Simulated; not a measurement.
`[CH3][Sn]([F])([F])[I]` + CH₄ → `[CH3][Sn]([CH3])([F])[F]` + HI  (formal exchange of groups at the Sn–I bond)

Gas-phase electronic energies from the program, PBE0-D4/def2-TZVP geometries. CBS: MP2 limit from def2 TZ/QZ plus the TZ coupled-cluster correction, frozen cores. This one scheme is used for every species. DFT in def2-TZVPP. Elements past krypton have def2 core potentials. For I, Sn outer-core shells are correlated without core-valence functions, which leaves a few kJ/mol of doubt a bond.

Task: Is it downhill or uphill in electronic energy at CCSD(T)/CBS, and by how much? (An estimate is asked.)

Result: Computed: Uphill: ΔE = +120.6 kJ/mol.

Task: What do these levels give: r2SCAN0-D4, BHLYP-D4, r2SCAN0, BHLYP, HF/def2-TZVPP, CCSD(T)/def2-TZVPP? (Estimate.)

Result: The calculation gave: r2SCAN0-D4 124.6, BHLYP-D4 128.2, r2SCAN0 124.3, BHLYP 122.9, HF/def2-TZVPP 128.4, CCSD(T)/def2-TZVPP 108.4 kJ/mol.

Largest T1 diagnostic among the species: 0.013.

Leaving LDA and LC-ωPBE aside and taking each functional with its dispersion term where it has one, the values, not all of them listed here, spread over 11.7 kJ/mol, from ωB97M-V to BHLYP-D4. LDA lies −7.2 kJ/mol from PBE without D4. From BLYP to BHLYP (50 % exact exchange), in def2-TZVPP and without D4, ΔE moves by +3.1 kJ/mol.

Wall-clock times of runs on species here (2 to 11 atoms): PBE0-D4/def2-TZVPP single point (4 runs), 0.25 to 3.1 s each; r2SCAN0-D4/def2-TZVPP single point (4 runs), 0.5 to 4.9 s each; PBE0-D4/def2-TZVP relaxation (4 runs), 0.85 to 30 s each; CCSD(T)/def2-TZVPP single point (4 runs), 0.55 s to 5.3 min each. They ran on 2 to 4 threads of Arm Neoverse V2 (where recorded). Some hosts were shared, and the program was a development build.
